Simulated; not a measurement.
Reaction: C2H2ClF ((Z)-1-chloro-2-fluoroethene, SMILES Cl/C=C\F) → C2H2F (SMILES [C](/[H])=C\F, doublet) + Cl (doublet) (the C-Cl bond breaks)
Each species at its own B3LYP-D3(BJ)/def2-TZVP minimum.

Total energies in hartree. UHF or UKS for unpaired electrons; spin-orbit terms are left out. Cores are frozen in correlated methods. No relativity. The UHF reference of C2H2F ([H]/[C]=C/F, doublet) is spin-contaminated (<S^2> up to 0.18 over the pure value in the sets run).

| species | HF/cc-pV(T+d)Z | CCSD(T)/cc-pV(T+d)Z | HF/cc-pV(Q+d)Z | CCSD(T)/cc-pV(Q+d)Z | CCSD(T)/cc-pV(D+d)Z | CCSDT(Q)/cc-pV(D+d)Z |
|---|---|---|---|---|---|---|
| 1: C2H2ClF (SMILES F/C=C\Cl) | -635.88618 | -636.70291 | -635.90329 | -636.78091 | -636.44986 | -636.45225 |
| 2: C2H2F (SMILES [H]/[C]=C/F, doublet) | -176.30333 | -176.87773 | -176.31690 | -176.93147 | -176.70070 | -176.70310 |
| 3: Cl (doublet) | -459.48556 | -459.67356 | -459.48916 | -459.69449 | -459.60403 | -459.60445 |

Question: Work out the bond dissociation energy (enthalpy at 298 K, B3LYP-D3(BJ) rigid-rotor harmonic-oscillator terms) in kcal/mol: take Hartree-Fock from cc-pV(Q+d)Z, extrapolate the CCSD(T) correlation energy as X^-3 (X = 3, 4), and add CCSDT(Q) - CCSD(T) in cc-pV(D+d)Z. The further terms named in the bracket sum to -0.00380 hartree. 1 hartree = 627.51 kcal/mol.

Answer: 
Species 1: correlation (64·(-0.87762) - 27·(-0.81673))/37 = -0.92205; step -0.00239; E1 = -635.90329 + (-0.92205) + (-0.00239) = -636.82773
Species 2: correlation (64·(-0.61457) - 27·(-0.57440))/37 = -0.64388; step -0.00240; E2 = -176.31690 + (-0.64388) + (-0.00240) = -176.96318
Species 3: correlation (64·(-0.20533) - 27·(-0.18800))/37 = -0.21798; step -0.00042; E3 = -459.48916 + (-0.21798) + (-0.00042) = -459.70756
-1·E1 +1·E2 +1·E3 -0.00380 = 0.15319 hartree = 96.1 kcal/mol.
